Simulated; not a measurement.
`[CH3][Ga]([CH3])[TeH]` + `CN(C)N[SiH3]` → `CN(C)[NH][Ga]([CH3])[CH3]` + `[SiH3][TeH]`  (redistribution)

Isolated molecules relaxed with PBE0-D4/def2-TZVP; ΔE leaves out vibrations. CCSD(T)/CBS adds triple-zeta CCSD(T) − MP2 to the extrapolated MP2 energy (def2 sets, frozen cores). Functionals use def2-TZVPP. def2 core potentials past Kr. For Ga, Te outer-core shells are correlated without core-valence functions, which leaves a few kJ/mol of doubt a bond. Scalar relativity is left out up to krypton. One conformer a species, not always the lowest.

```
       level  ΔE (kJ/mol)
      r2SCAN         45.1
HF/CBS(def2)         58.8
```

Q: What does CCSD(T)/CBS give? (Estimate.)

A: Computed: +42.6 kJ/mol. The listed levels differ from it by 2.5, 16.2 kJ/mol.

Largest T1 diagnostic among the species: 0.012.

From PBE to PBE0 (25 % exact exchange), in def2-TZVPP and without D4, ΔE moves by +5.6 kJ/mol. Leaving LDA and LC-ωPBE aside and taking each functional with its dispersion term where it has one, the values, not all of them listed here, spread over 14.5 kJ/mol, from PBE-D4 to BHLYP-D4.

CCSD(T)/CBS has its own doubt, a few kJ/mol and more with outer-core shells, so smaller differences from it don't rank the levels.

Wall times of runs on species here: CCSD(T)/def2-TZVPP single point (4 runs), 27 s to 13 min each. They ran on 2 to 4 threads of Arm Neoverse V2 (where recorded), plus one NVIDIA H100 GPU for one of the runs. Some shared hosts and GPUs; development build.
